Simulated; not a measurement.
Results of a calculation; reference values are marked as such.
Q: Coherent X-ray form factor from a spherical all-electron density. Code: a radial shooting solver on a logarithmic mesh with Libxc functionals. Model: scalar-relativistic Kohn-Sham, PBE, spin-polarised, spherical densities, finite nucleus; Fermi nuclear charge, rms radius of each element as measured or else 0.836 A^(1/3) + 0.57 fm.

sin(theta)/lambda (1/angstrom),f0 (electrons)
0.05,87.454
0.1,83.712
0.15,79.285
0.2,74.942
0.25,70.840
0.3,66.996
0.4,60.135
0.5,54.270
0.6,49.158
0.8,40.743
1,34.350
1.25,28.209
1.5,23.381
2,17.050

The species is in the configuration that NIST lists as its ground one. Which atom or ion scatters so?

A: The thorium ion Th+, [Rn] 6d1 7s2. Extrapolating in s^2 from the first two rows gives f0(0) = 88.7, near the electron count 89; among species with that count, the fall with angle is slower the higher Z, and the table is that of Z = 90; from so few rows the species is fixed only to a neighbour or two.

Run time: the calculation behind this took 0.37 s of wall time on one thread (processor not recorded).
